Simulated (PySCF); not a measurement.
# 33S chemical shifts

One conformer, fast rotation and ring inversion assumed for equivalent nuclei, relativity neglected, no solvent model. Geometry from GFN2-xTB; shielding tensors at PBE0/pcSseg-1 (GIAO); PySCF 2.14.

Shieldings were converted by a linear fit to measured shifts: 33S: δ = 158.28 − 0.937σ (rms 33.3 ppm, 20 shifts vs sulfate, solution or neat liquid). A few per cent of atoms miss by over 2 rms, more outside the fitted compound classes.

Question: Give the 33S shifts of `C=C[SiH2]S[C@H](C)C=O`.

Answer: 
```
             compound             environment  δ (ppm)
C=C[SiH2]S[C@H](C)C=O  sulfur bonded to C, Si     -429
```

Question: Match the shifts 897, -17, -359, -460, -523, -594 ppm to `CC[SiH2]S[SiH2]N`, `CN[Si@H](C#N)SC`, `CCS(=O)(=O)COC(F)F`, `C=CCO[Si@@H](S)C=C`, `C=CO[Si@@H](C)SC=C`, `CC(=S)[SiH]1[SiH2][SiH2][SiH2]1`.

Answer: 897: CC(=S)[SiH]1[SiH2][SiH2][SiH2]1 (thione sulfur); -17: CCS(=O)(=O)COC(F)F (sulfone sulfur); -359: C=CO[Si@@H](C)SC=C (sulfur bonded to C, Si); -460: CN[Si@H](C#N)SC (sulfur bonded to C, Si); -523: C=CCO[Si@@H](S)C=C (sulfur bonded to Si, H); -594: CC[SiH2]S[SiH2]N (sulfur bonded to 2 Si).

Cost: 7 timed runs behind this (PBE0/pcSseg-1 NMR shielding; inputs of 15 to 18 atoms) needed 30 s to 2 min of wall time each (median 47 s), on one thread of various Arm Neoverse and Intel Xeon processors (where recorded). Some hosts were shared with other jobs, which can slow a run.
